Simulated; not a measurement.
**CH5FGeSn: structure from calculated spectroscopic constants**

These gas-phase data were calculated for one isomer of CH5FGeSn at B3LYP-D3(BJ)/def2-SVP (harmonic, unscaled wavenumbers; equilibrium rotational constants with average atomic masses):

```
rotational constants            : 5.043, 0.9447, 0.8514 GHz
all wavenumbers above 1500 cm⁻¹ : 3144, 3142, 3038, 2035, 1673
dipole moment                   : 2.52 D (PBE0/def2-TZVPD)
```

Candidates:

(1) `[CH3][Ge@H]([F])[SnH]`, a singlet
(2) `[CH3][GeH2][Sn][F]`, a singlet

Question: Assign the data to one candidate and say why.

Answer: Candidate (1). The band at 1673 cm⁻¹ lies where the Sn–H stretch is expected; (2) has no mode between 1650 and 2000 cm⁻¹.

The same quantities for all candidates:

```tsv
	rotational constants (GHz)	wavenumbers above 1500 cm⁻¹	dipole (D)	E above the lowest, B3LYP-D3(BJ)/def2-SVP (kcal/mol)
(1)	5.043, 0.9447, 0.8514	3144, 3142, 3038, 2035, 1673	2.52	7.8
(2)	4.268, 1.114, 0.9205	3153, 3142, 3042, 2065, 2042	2.39	0.0
```

Each candidate is one conformer. Atoms past krypton carry core potentials. Programs: an electronic-structure code.

Cost: 6 timed runs behind this (inputs of 9 atoms) took 11 s to 2.4 min of wall time each (median 41 s), on 2 threads of Arm Neoverse V1. Launch command: `dft run input.yaml --threads 2 --pin off --max-ram 4350MiB --events-out events.jsonl --progress --plain --runs-dir runs`. The hosts were shared, so the times are rough. The program was a development build.
